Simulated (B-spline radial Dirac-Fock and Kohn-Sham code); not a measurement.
# Scattering functions of Au⁵⁺

System: gold as Au⁵⁺, configuration [Xe] 4f14 5d6, inside a Watson sphere of charge -5 and radius 1.6 Å (a model of the Madelung potential; inside it an electron's potential energy is raised by 45.0 eV).

Input of the calculation (task.json; shells as n, l, electrons):

```json
{"items": [{
  "Z": 79,
  "q": 5,
  "cfg": [[1, 0, 2], [2, 0, 2], [2, 1, 6], [3, 0, 2], [3, 1, 6], [3, 2, 10], [4, 0, 2], [4, 1, 6], [4, 2, 10], [4, 3, 14], [5, 0, 2], [5, 1, 6], [5, 2, 6]],
  "A": 197,
  "rrms": 5.4371,
  "watson": [-5, 1.6],
  "do": ["scatter"],
  "s": [0.0, 0.08, 0.1, 0.12, 0.15, 0.19, 0.23, 0.28, 0.34, 0.42, 0.51, 0.62, 0.76, 0.94, 1.15, 1.4, 1.72, 2.1, 2.57, 3.15, 3.86, 4.72, 5.79],
  "pz": [0, 0.1, 0.2, 0.3, 0.4, 0.5, 0.6, 0.8, 1.0, 1.2, 1.4, 1.6, 1.8, 2.0, 2.5, 3.0, 4.0, 5.0, 7.0, 10.0, 15.0, 20.0, 30.0, 40.0, 60.0, 100.0],
  "hv_scatter": [1000, 2000, 8047.8, 17479.3, 50000, 100000, 500000, 1000000]
}]}
```

Command: `python xray_run.py task.json out`

Model: configuration-average Dirac-Fock orbitals. Program: a radial finite-basis atomic code. f₀ is the Fourier transform of the spherical electron density, S the Waller-Hartree incoherent function, and s = sin θ/λ.

| s (Å⁻¹) | f₀ | S |
| --- | --- | --- |
| 0 | 74.000 | 0.000 |
| 0.08 | 72.602 | 1.332 |
| 0.1 | 71.849 | 2.014 |
| 0.12 | 70.958 | 2.791 |
| 0.15 | 69.399 | 4.079 |
| 0.19 | 66.996 | 5.915 |
| 0.23 | 64.348 | 7.777 |
| 0.28 | 60.886 | 10.051 |
| 0.34 | 56.758 | 12.671 |
| 0.42 | 51.631 | 16.018 |
| 0.51 | 46.584 | 19.589 |
| 0.62 | 41.391 | 23.559 |
| 0.76 | 35.930 | 27.836 |
| 0.94 | 30.169 | 32.304 |
| 1.15 | 24.841 | 36.701 |
| 1.4 | 20.289 | 41.267 |
| 1.72 | 16.712 | 46.324 |
| 2.1 | 14.203 | 51.234 |
| 2.57 | 11.823 | 55.670 |
| 3.15 | 9.183 | 59.388 |
| 3.86 | 6.818 | 62.537 |
| 4.72 | 5.305 | 65.239 |
| 5.79 | 4.387 | 67.574 |

f₀ starts at the number of electrons, 74, and has fallen to half at s ≈ 0.73 Å⁻¹. The sum of ⟨r²⟩ over the electrons is 30.45 bohr².
